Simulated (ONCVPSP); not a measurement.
Logarithmic derivatives: Rh, ONCV

* Element: rhodium
* Generator: ONCVPSP 4.0.1
* Type: optimised norm-conserving Vanderbilt (ONCV)
* Functional: PBEsol
* Relativity: scalar-relativistic
* Frozen core: [Kr]
* Valence charge: 9
* Reference configuration: 4d8 5s1
* Partial waves: 5s: rc 2.70 bohr, ncon 4, nbas 8, qcut 2.9 1/bohr, 1 projector; p scattering state at 0.38 Ha: rc 2.95 bohr, ncon 4, nbas 7, qcut 3 1/bohr, 2 projectors, debl 2.7 Ha; 4d: rc 1.35 bohr, ncon 4, nbas 9, qcut 7.4 1/bohr, 2 projectors, debl 3.2 Ha
* Local potential: polynomial inside 1.00 bohr (lpopt 5, dvloc0 6 Ha)
* Core correction: none

In the p channel the program set the typed energies aside and used 0.050, 2.750 Ha.

The phase is arctan(r·R′/R) of the radial function R(r), unwrapped; energies in Ha, scanned from -2 to 5 Ha. A pole is an energy at which the radial function vanishes at the test radius. The pseudo phase is shifted by a multiple of π to meet the all-electron one at the reference energy, and phase errors are pseudo minus all-electron; the curves can meet again beyond the range given. Levels narrower than the energy grid can be missing from the lists of poles. n/a: not evaluated, since a narrow level or a reset projector energy made the automatic matching unsafe.

```
channel  radius (bohr)  reference energy (Ha)  poles, all-electron     poles, pseudo  unbroken range about the reference energy with phases within 0.05 rad  phase error 1 Ha above the reference energy (rad)
      s           2.73                  -0.16           0.83, 4.92        0.68, 1.91                                                              below 0.7                                             -0.075
      p           2.99                   0.05           1.01, 4.38  0.77, 1.06, 4.25                                                                    n/a                                                n/a
      d           1.37                  -0.22                 2.30              2.30                                                        the whole range                                             -0.000
```

Note: ghosts flagged at negative energy: s at -174.8 eV; GHOST(+) flagged for p at 22.3 eV. A true bound ghost makes a file unfit for plane-wave use.

Phases in the d channel:

```csv
E (Ha),all-electron,pseudo
-1.98,0.694,0.694
-1.62,0.450,0.449
-1.26,0.086,0.086
-0.90,-0.354,-0.354
-0.54,-0.738,-0.738
-0.18,-1.003,-1.003
0.18,-1.176,-1.176
0.54,-1.294,-1.294
0.90,-1.378,-1.378
1.26,-1.442,-1.442
1.62,-1.494,-1.494
1.98,-1.537,-1.537
2.34,-1.574,-1.574
2.70,-1.609,-1.609
3.06,-1.641,-1.641
3.42,-1.674,-1.674
3.78,-1.707,-1.707
4.14,-1.743,-1.743
4.50,-1.783,-1.783
4.86,-1.830,-1.831
```

The ONCVPSP run behind this took 4.4 s (wall time) on one thread (processor not recorded).
